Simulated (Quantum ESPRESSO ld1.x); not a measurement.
All-electron atom: Ac IV in [Xe] 4f14 5d10 6s1 6p6 5f1 (not the ground configuration). Method: scalar-relativistic Kohn-Sham, LDA (Slater exchange, Perdew-Zunger correlation), spin-polarised, spherical densities, point nucleus; open shells are filled with parallel spins first; computed with ld1.x of Quantum ESPRESSO 7.5.

Normalised radial functions P(r) = r R(r), r in bohr:

```
   r/bohr * 5d up, o 6p down, + 5f up (the largest magnitude, 1.18, reaches the edge; | marks zero, & curves that meet)
 0.001918                             &
 0.002599                             &
 0.003522                             &
 0.004812                             &o
 0.006522                             &o
 0.008839                             &o
  0.01198                             & o
  0.01623                             +*o
  0.02218                             +* o
  0.03006                             +  *o
  0.04074                             +  o *
  0.05521                             |&     *
  0.07542                           o |+        *
   0.1022                        o    |  +      *
   0.1385                         o   |    &
   0.1878                        *    |o     +
   0.2545               *             |     o +
   0.3476                 *           |    o+
   0.4711                         o   +  *
   0.6385                   o +       |                   *
   0.8653              +          o   |                          *
    1.182           +                 |         o          *
    1.602            +                |         *        o
    2.171                +            |  *             o
    2.943                     +       *        o
    3.988                          +  *  o
    5.449                            +&
    7.384                             &
```

5d up: eigenvalue -102.64 eV, 2 radial nodes at r = 0.163, 0.452 bohr, <r> = 0.962 bohr, 90 % of the charge inside 1.41 bohr. 6p down: eigenvalue -41.244 eV, 4 radial nodes at r = 0.0622, 0.177, 0.411, 0.949 bohr, <r> = 1.93 bohr, 90 % of the charge inside 2.76 bohr. 5f up: eigenvalue -21.911 eV, 1 radial node at r = 0.474 bohr, <r> = 1.68 bohr, 90 % of the charge inside 2.70 bohr.

The calculation behind this took 1 s of wall time on one thread of Intel Xeon at 2.6 GHz. The host was shared, so the time is rough.
